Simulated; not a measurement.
Au(CO)(vinyl) (C₃H₃AuO), relaxed as a triplet with UKS B3LYP-D4/def2-SVP, starting from the B3LYP-D4/def2-SVP geometry of the neutral singlet. Force threshold 0.02 eV/Å.

In the def2 sets Au takes a core potential; there is no spin–orbit coupling. At B3LYP-D4/def2-SVP a singlet of charge 0 lies 2.45 eV below the triplet, each at its own geometry.

Start:

```tsv
atom	x (Å)	y (Å)	z (Å)
Au1	0.990	0.582	-0.046
C2	2.396	1.823	-0.717
O3	3.191	2.531	-1.105
C4	-0.443	-0.684	0.643
C5	-1.621	-0.937	0.048
H6	-0.242	-1.213	1.586
H7	-1.924	-0.466	-0.893
H8	-2.347	-1.637	0.483
```

(1) Estimate the energy that the relaxation releases and the steps that it takes.

(2) Does the start keep its bonding?

(3) Predict the relaxed structure.

Answers

(1) 29.7 kcal/mol, in 16 steps; 44 s on 4 threads of Arm Neoverse V1 on a shared host. No frequencies were taken in this run, so the end may be a saddle point.

(2) By distances, no bond broke or formed. The bond that changes most is C4–C5, from 1.34 to 1.44 Å (atoms count from 1).

(3) 
```tsv
atom	x (Å)	y (Å)	z (Å)
Au1	0.977	0.581	-0.011
C2	2.442	1.661	-0.805
O3	3.299	2.289	-1.211
C4	-0.516	-0.501	0.802
C5	-1.622	-0.984	0.012
H6	-0.482	-0.726	1.882
H7	-2.520	-0.374	-0.153
H8	-1.578	-1.946	-0.517
```
Bond lengths: 2 × Au–C 1.99 to 2.02 Å; 1 × C–O 1.14 Å; 1 × C–C 1.44 Å; 3 × C–H 1.10 Å.
